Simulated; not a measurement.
Task: All-electron atom: neutral roentgenium in [Rn] 5f14 6d10 7s1 (a chosen configuration; the ground configuration is not known). Method: Dirac Kohn-Sham, PBEsol, spin-unpolarised, spherical densities, finite nucleus; Fermi nuclear charge, rms radius 6.05 fm (estimated from 0.836 A^(1/3) + 0.57 fm); computed with a radial shooting solver on a logarithmic mesh with Libxc functionals. Some entries of the table are withheld. Estimate them.

| orbital | occ. | eigenvalue (eV) | <1/r> (bohr^-1) | <r> (bohr) |
|---|---|---|---|---|
| 1s1/2 | 2 | -186655.2 | 181.6 | 0.01000 |
| 2s1/2 | 2 | -37743.72 | 48.49 | 0.04100 |
| 2p1/2 | 2 | -36786.29 | (1) | 0.03187 |
| 2p3/2 | 4 | -26492.84 | (2) | 0.04508 |
| 3s1/2 | 2 | -10076.47 | 17.02 | 0.1085 |
| 3p1/2 | 2 | (3) | 17.09 | 0.1004 |
| 3p3/2 | 4 | (4) | 11.57 | 0.1239 |
| 3d3/2 | 4 | -6367.097 | (5) | 0.1056 |
| 3d5/2 | 6 | -5937.706 | (6) | 0.1121 |
| 4s1/2 | 2 | -2854.204 | 7.245 | 0.2330 |
| 4p1/2 | 2 | -2621.418 | 7.176 | 0.2285 |
| 4p3/2 | 4 | -1917.216 | 5.301 | 0.2716 |
| 4d3/2 | 4 | -1552.610 | 5.134 | 0.2631 |
| 4d5/2 | 6 | -1437.696 | 4.836 | 0.2746 |
| 4f5/2 | 6 | -958.7419 | 4.621 | 0.2540 |
| 4f7/2 | 8 | -925.0747 | 4.510 | 0.2594 |
| 5s1/2 | 2 | -726.8881 | 3.343 | 0.4621 |
| 5p1/2 | 2 | -623.1990 | 3.243 | 0.4698 |
| 5p3/2 | 4 | -423.0840 | 2.514 | 0.5552 |
| 5d3/2 | 4 | -271.5133 | 2.310 | 0.5888 |
| 5d5/2 | 6 | -243.0296 | 2.186 | 0.6147 |
| 6s1/2 | 2 | (7) | 1.470 | 0.9543 |
| 6p1/2 | 2 | -88.2054 | 1.356 | 1.022 |
| 5f5/2 | 6 | -65.4834 | 1.801 | 0.7234 |
| 5f7/2 | 8 | -59.6560 | 1.753 | 0.7413 |
| 6p3/2 | 4 | -48.1918 | 1.037 | 1.266 |
| 7s1/2 | 1 | -8.4354 | 0.4991 | 2.569 |
| 6d3/2 | 4 | -8.2086 | 0.7439 | 1.760 |
| 6d5/2 | 6 | -5.4751 | 0.6749 | 1.941 |

Result: 
(1) 2p1/2 <1/r> (bohr^-1): 49.14
(2) 2p3/2 <1/r> (bohr^-1): 28.44
(3) 3p1/2 eigenvalue (eV): -9601.878
(4) 3p3/2 eigenvalue (eV): -7119.605
(5) 3d3/2 <1/r> (bohr^-1): 11.48
(6) 3d5/2 <1/r> (bohr^-1): 10.64
(7) 6s1/2 eigenvalue (eV): -124.8421

Cost: the calculation behind this took 0.28 s (wall time) on one thread (processor not recorded).
